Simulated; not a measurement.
Isomers of C₈H₁₆Cl₄O₂Zr (singlet), relaxed with PBE-D4/def2-SVP; total energies from the program at PBE0-D4/def2-TZVP.

| isomer | description | energy (Eh) |
| --- | --- | --- |
| A | trans-Zr(THF)2Cl4 (C₈H₁₆Cl₄O₂Zr) | -2352.23326 |
| B | cis-Zr(THF)2Cl4 (C8H16Cl4O2Zr) | -2352.23745 |

In the def2 sets Zr takes a core potential; there is no spin–orbit coupling. Single mean-field runs in def2-TZVP are fitted with def2-universal-jkfit.

Work out the relative energies (1 Eh = 2625.5 kJ/mol) and the Boltzmann populations at 800 K from electronic energies alone (R = 8.314 J/mol/K).

ΔE: A 11.0, B 0.0 kJ/mol. RT = 6.65 kJ/mol. Factors exp(−ΔE/RT): A 0.191, B 1; sum 1.191. Populations: A 16.0 %, B 84.0 %. Zero-point energy, vibrational entropy and symmetry numbers are left out and can shift these; an error of 4 kJ/mol changes a ratio by a factor of 1.8. Over the other density-functional and correlated levels in def2 sets, the gap between B and A ranges from 9 to 14 kJ/mol.

Cost: of two timed runs behind this (PBE0-D4/def2-TZVP single point; inputs of 31 atoms), the shorter needed 6 s of wall time and the longer 6.5 s, on one NVIDIA H100 GPU, with 2 threads of AMD EPYC 7R13. The hosts and some GPUs were shared, and the program was a development build.
